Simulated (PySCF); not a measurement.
Compound: 1-ethylpyrazole, C₅H₈N₂.
SMILES with atom numbers: `[CH3:1][CH2:2][n:3]1[cH:4][cH:5][cH:6][n:7]1`

Structure used (GFN2-xTB), in Å, numbered top down from 1:
```xyz
15
C5H8N2 angstrom
C     -2.1097    0.1522    0.3140
C     -1.1273   -0.4523   -0.6871
N      0.2298   -0.1186   -0.3517
C      1.0494   -0.7601    0.5045
C      2.2221   -0.0427    0.5499
C      2.0047    1.0325   -0.3214
N      0.7992    0.9717   -0.8528
H     -3.1295   -0.0955    0.0327
H     -2.0021    1.2339    0.3290
H     -1.9189   -0.2307    1.3142
H     -1.3202   -0.0527   -1.6851
H     -1.2284   -1.5411   -0.7091
H      0.7529   -1.6613    1.0029
H      3.1038   -0.2600    1.1170
H      2.6698    1.8326   -0.5790
```

Probes without a nucleus sit at each ring's centroid and 1 Å off its mean plane on both sides; NICS is minus the shielding there, NICSzz its component along the normal. Level: GIAO PBE0/pcSseg-1 (PySCF, non-relativistic, gas phase) on the GFN2-xTB geometry, one conformer.

Ring bond lengths (Å), with Mayer bond orders in brackets: N3–C4 1.348 (1.14), C4–C5 1.375 (1.45), C5–C6 1.401 (1.34), C6–N7 1.319 (1.52), N7–N3 1.328 (1.21).

What do the NICS probes read (ppm)?

| ring | type | NICS(0) | NICS(1), two faces | NICS(1)zz, two faces | rms pucker (Å) | centre to ring atoms, mean (Å) |
| --- | --- | --- | --- | --- | --- | --- |
| N3–C4–C5–C6–N7 | 5-membered ring with 2 N; formal bonds all aromatic | -13.8 | -12.1 / -12.2 | -31.2 / -32.3 | 0.00 | 1.15 |

What do they say, and how far can they be read as aromaticity?

- N3–C4–C5–C6–N7: mean NICS(1)zz -31.7 ppm, shielded. For a flat ring without four-coordinate atoms the NICS criterion counts such a value as aromatic.

How equal are the bonds by HOMA? HOMA = 1 − mean of α(R − Ropt)² over the ring bonds, with Krygowski's 1993 parameters (CC: Ropt 1.388 Å, α 257.7 Å⁻²; CN: Ropt 1.334 Å, α 93.52 Å⁻²; NN: Ropt 1.309 Å, α 130.33 Å⁻²).

- N3–C4–C5–C6–N7: HOMA 0.97; the largest term is that of N7–N3, α(R − Ropt)² = 0.05. The geometric and the magnetic index point the same way.

Give the inner angles of the rings and the Hirshfeld charges of the ring atoms.

- N3–C4–C5–C6–N7: N3 111.7° (+0.046 e), C4 106.9° (-0.027 e), C5 104.3° (-0.107 e), C6 110.9° (-0.036 e), N7 106.1° (-0.151 e); sum 540.0° against 540° for a flat convex ring.

How shielded are the nuclei of the rings and their hydrogens (means over atoms taken as equivalent)?

| atoms | environment | σ isotropic (ppm) | principal values of the symmetric part, first atom (ppm) |
| --- | --- | --- | --- |
| N3 | pyrrole-type nitrogen | 25.7 | -82.6, 32.5, 127.1 |
| C4 | aromatic CH next to a ring nitrogen | 56.2 | -20.7, 51.4, 137.8 |
| C5 | aromatic CH carbon | 75.1 | -0.8, 66.8, 159.3 |
| C6 | aromatic CH next to a ring nitrogen | 44.5 | -43.2, 43.7, 133.1 |
| N7 | pyridine-type nitrogen | -79.6 | -309.1, -89.0, 159.3 |
| H13 | aromatic hydrogen | 24.36 | 21.8, 23.9, 27.3 |
| H14 | aromatic hydrogen | 25.30 | 23.2, 25.6, 27.1 |
| H15 | aromatic hydrogen | 24.15 | 21.7, 25.0, 25.8 |

The run took about 70 s of CPU time (grids of density and orbitals included) (one thread, shared machine). This is the whole shielding run at PBE0/pcSseg-1, SCF included.
